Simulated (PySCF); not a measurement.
C₃H₇O₂, charge -1, singlet, geometry from GFN2-xTB (a state made from the parent by changing its charge) (in this run its highest filled SCF level lies above zero, so its values depend strongly on the basis, on diffuse functions most of all); B3LYP-D3ZERO/3-21G in PySCF.

PySCF was given this input:
```python
from pyscf import gto, scf, dft

mol = gto.M(
    atom='''
C     1.97773645    0.37732039    0.06576678
O     1.17788326   -0.60494902   -0.51743340
C    -0.19546229   -0.21479237   -0.66583173
C    -1.02995615    0.04689024    0.64236821
O    -2.29363174    0.24498665    0.40611482
H     1.89310648    1.33391365   -0.47278045
H     1.71951790    0.55392028    1.11650170
H     3.01068901    0.02232612    0.00599687
H    -0.66224896   -1.04470813   -1.20093556
H    -0.24875420    0.68322052   -1.30180775
H    -0.79392121   -0.85256159    1.31869963
H    -0.50630936    0.92707848    1.17105472
''',
    basis='3-21g',
    charge=-1,
    verbose=4,
)

mf = dft.RKS(mol)
mf.xc = 'b3lyp'
mf.disp = 'd3zero'
mf.kernel()
mf.analyze()
```

The log (banner, timings and long lists left out):

```
PySCF version 2.14.0

[INPUT] verbose = 4
[INPUT] num. atoms = 12
[INPUT] num. electrons = 42
[INPUT] charge = -1
[INPUT] spin (= nelec alpha-beta = 2S) = 0
[INPUT] symmetry False subgroup None
[INPUT] Mole.unit = angstrom
[INPUT] Symbol           X                Y                Z      unit          X                Y                Z       unit  Magmom
[INPUT]  1 C      1.977736450000   0.377320390000   0.065766780000 AA    3.737380237070   0.713032198314   0.124281202295 Bohr   0.0
[INPUT]  2 O      1.177883260000  -0.604949020000  -0.517433400000 AA    2.225876768110  -1.143187967124  -0.977807413703 Bohr   0.0
[INPUT]  3 C     -0.195462290000  -0.214792370000  -0.665831730000 AA   -0.369370195780  -0.405898752946  -1.258239614745 Bohr   0.0
[INPUT]  4 C     -1.029956150000   0.046890240000   0.642368210000 AA   -1.946335043811   0.088609711515   1.213899988027 Bohr   0.0
[INPUT]  5 O     -2.293631740000   0.244986650000   0.406114820000 AA   -4.334335819210   0.462957672675   0.767445784927 Bohr   0.0
[INPUT]  6 H      1.893106480000   1.333913650000  -0.472780450000 AA    3.577452771839   2.520731472319  -0.893425567549 Bohr   0.0
[INPUT]  7 H      1.719517900000   0.553920280000   1.116501700000 AA    3.249417897287   1.046757624042   2.109882430611 Bohr   0.0
[INPUT]  8 H      3.010689010000   0.022326120000   0.005996870000 AA    5.689377675138   0.042190252224   0.011332441905 Bohr   0.0
[INPUT]  9 H     -0.662248960000  -1.044708130000  -1.200935560000 AA   -1.251469160678  -1.974212245807  -2.269439301651 Bohr   0.0
[INPUT] 10 H     -0.248754200000   0.683220520000  -1.301807750000 AA   -0.470077310335   1.291099665483  -2.460060114336 Bohr   0.0
[INPUT] 11 H     -0.793921210000  -0.852561590000   1.318699630000 AA   -1.500293651383  -1.611107909424   2.491981141265 Bohr   0.0
[INPUT] 12 H     -0.506309360000   0.927078480000   1.171054720000 AA   -0.956786024704   1.751924423178   2.212972697679 Bohr   0.0

nuclear repulsion = 181.275808277869
number of shells = 39
number of NR pGTOs = 96
number of NR cGTOs = 59
basis = 3-21g
ecp = {}

******** <class 'pyscf.dft.rks.RKS'> ********
method = RKS
initial guess = minao
damping factor = 0
level_shift factor = 0
DIIS = <class 'pyscf.scf.diis.CDIIS'>
diis_start_cycle = 1
diis_space = 8
diis_damp = 0
SCF conv_tol = 1e-09
SCF conv_tol_grad = None
SCF max_cycles = 50
direct_scf = True
direct_scf_tol = 1e-13
XC library pyscf.dft.libxc version 7.1.2
    S. Lehtola, C. Steigemann, M. J. T. Oliveira, and M. A. L. Marques,  SoftwareX 7, 1–5 (2018)
XC functionals = b3lyp
    P. J. Stephens, F. J. Devlin, C. F. Chabalowski, and M. J. Frisch,  J. Phys. Chem. 98, 11623 (1994)
radial grids:
    Treutler-Ahlrichs [JCP 102, 346 (1995); DOI:10.1063/1.469408] (M4) radial grids

becke partition: Becke, JCP 88, 2547 (1988); DOI:10.1063/1.454033
pruning grids: <function nwchem_prune>
grids dens level: 3
symmetrized grids: False
atomic radii adjust function: <function treutler_atomic_radii_adjust>
small_rho_cutoff = 0
Set gradient conv threshold to 3.16228e-05
Initial guess from minao.
tot grids = 139176
Calc dispersion correction with DFTD3.
Parameters: xc=b3lyp, version=d3zero, atm=False
init E= -267.686472266853
  HOMO = -0.299018785603001  LUMO = 0.0356197807774019  gap/eV = 9.10598
cycle= 1 E= -267.182019335017  delta_E= 0.504  |g|= 1.08  |ddm|= 3.16
  HOMO = 0.300618380043212  LUMO = 0.30491501971549  gap/eV = 0.11692
cycle= 2 E= -261.784330725339  delta_E=  5.4  |g|= 3.33  |ddm|= 18.2
  HOMO = 0.0470176077089213  LUMO = 0.29887493577645  gap/eV = 6.85339
cycle= 3 E= -267.296312284205  delta_E= -5.51  |g|= 0.664  |ddm|= 18.2
  HOMO = 0.0707368786485424  LUMO = 0.280817519960136  gap/eV = 5.71659
cycle= 4 E= -267.401050473505  delta_E= -0.105  |g|= 0.279  |ddm|= 1.25
  HOMO = 0.089219029323278  LUMO = 0.264110866585588  gap/eV = 4.75905
cycle= 5 E= -267.415184463028  delta_E= -0.0141  |g|= 0.0934  |ddm|= 0.394
  HOMO = 0.0951943286591614  LUMO = 0.272470791274392  gap/eV = 4.82394
cycle= 6 E= -267.416532324732  delta_E= -0.00135  |g|= 0.0398  |ddm|= 0.139
  HOMO = 0.089819860628265  LUMO = 0.273393861175563  gap/eV = 4.99530
cycle= 7 E= -267.416872001008  delta_E= -0.00034  |g|= 0.00476  |ddm|= 0.0543
  HOMO = 0.0893104560650841  LUMO = 0.273216591287075  gap/eV = 5.00434
cycle= 8 E= -267.416877342976  delta_E= -5.34e-06  |g|= 0.00141  |ddm|= 0.00779
  HOMO = 0.0893232856364983  LUMO = 0.273232654595505  gap/eV = 5.00443
cycle= 9 E= -267.416877850809  delta_E= -5.08e-07  |g|= 0.000175  |ddm|= 0.00207
  HOMO = 0.0893274809370257  LUMO = 0.273236797201917  gap/eV = 5.00443
cycle= 10 E= -267.416877862018  delta_E= -1.12e-08  |g|= 4.72e-05  |ddm|= 0.000531
  HOMO = 0.0893200364845366  LUMO = 0.27323836361147  gap/eV = 5.00467
cycle= 11 E= -267.416877862555  delta_E= -5.38e-10  |g|= 2.1e-05  |ddm|= 0.000111
  HOMO = 0.0893244941885425  LUMO = 0.273239062592376  gap/eV = 5.00457
Extra cycle  E= -267.416877862499  delta_E= 5.62e-11  |g|= 2.62e-05  |ddm|= 6.29e-05
converged SCF energy = -267.416877862499
**** SCF Summaries ****
Total Energy =                        -267.416877862499177
Nuclear Repulsion Energy =             181.275808277869118
One-electron Energy =                 -732.703467200093201
Two-electron Energy =                  284.017801510649349
Two-electron Coulomb Energy =          320.338922964185599
DFT Exchange-Correlation Energy =      -36.321121453536257
HOMO-LUMO gap [eV] =                     5.004570315538407
Empirical Dispersion Energy =           -0.007020450924442
**** MO energy ****
MO #1   energy= -18.8531865538516  occ= 2
MO #2   energy= -18.6394023035145  occ= 2
MO #3   energy= -10.0083826796323  occ= 2
MO #4   energy= -9.95032425129178  occ= 2
MO #5   energy= -9.91472259748202  occ= 2
MO #6   energy= -0.856961464035376 occ= 2
MO #7   energy= -0.675591926784622 occ= 2
MO #8   energy= -0.549585574610975 occ= 2
MO #9   energy= -0.462782371928003 occ= 2
MO #10  energy= -0.357086656434807 occ= 2
MO #11  energy= -0.306743058532693 occ= 2
MO #12  energy= -0.300162998209903 occ= 2
MO #13  energy= -0.272882546646023 occ= 2
MO #14  energy= -0.220021257207799 occ= 2
MO #15  energy= -0.176123112633296 occ= 2
MO #16  energy= -0.15475504759639  occ= 2
MO #17  energy= -0.116144556559809 occ= 2
MO #18  energy= -0.0789502558319914 occ= 2
MO #19  energy= -0.0614960735297569 occ= 2
MO #20  energy= 0.0850764275722642 occ= 2
MO #21  energy= 0.0893244941885425 occ= 2
MO #22  energy= 0.273239062592376  occ= 0
MO #23  energy= 0.315252239162362  occ= 0
MO #24  energy= 0.326541777553896  occ= 0
MO #25  energy= 0.338411442882011  occ= 0
MO #26  energy= 0.35313085798205   occ= 0
MO #27  energy= 0.369367037605226  occ= 0
MO #28  energy= 0.387262031557038  occ= 0
MO #29  energy= 0.437738423110201  occ= 0
 ** Mulliken pop on meta-lowdin orthogonal AOs  **
 ** Mulliken pop  **
 ** Mulliken atomic charges  **
charge of    0C =     -0.07743
charge of    1O =     -0.40214
charge of    2C =     -0.02353
charge of    3C =      0.05332
charge of    4O =     -0.73168
charge of    5H =      0.05673
charge of    6H =      0.08153
charge of    7H =      0.06825
charge of    8H =      0.06973
charge of    9H =      0.03896
charge of   10H =     -0.06266
charge of   11H =     -0.07108

WARN: System has nonzero charge -1; the dipole moment is origin-dependent.
Location of origin: [0. 0. 0.]

Dipole moment(X, Y, Z, Debye):  6.45312,  0.35221, -1.52824
```
